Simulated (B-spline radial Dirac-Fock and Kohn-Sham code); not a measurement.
# Lr³¹⁺: scattering cross sections and density moments

System: the Lr³¹⁺ ion, configuration [Xe] 4f14 5d4.

Calculated with a radial finite-basis atomic code, using Dirac-Fock densities.

| Item | Value |
| --- | --- |
| Sum of ⟨r⟩ | 18.66 bohr |
| Sum of ⟨r²⟩ | 7.784 bohr² |
| Sum of ⟨1/r⟩ | 942.46 per bohr |
| Langevin diamagnetic susceptibility | -6.17 × 10⁻⁶ cm³/mol |
| Lamb shielding (α²/3)Σ⟨1/r⟩ | 16730 ppm |

Coherent scattering is the Thomson cross section weighted by f₀², without anomalous dispersion; incoherent scattering is Klein-Nishina weighted by S. The Lamb formula is the non-relativistic shielding expression. Electron correlation is left out. A dash stands where the photon energy is too low for the impulse approximation behind that column.

```
hν (keV)  coherent (b)  incoherent (b)  incoherent per electron (b)
       1          3431               –                            –
       2          3379               –                            –
       5          3055               –                            –
      10          2299           6.070                       0.0843
 17.4793          1446           11.33                        0.157
      30         767.9           17.18                        0.239
     200         39.83           25.49                        0.354
     500         7.600           19.85                        0.276
```

Incoherent scattering overtakes coherent scattering between 200 and 500 keV.
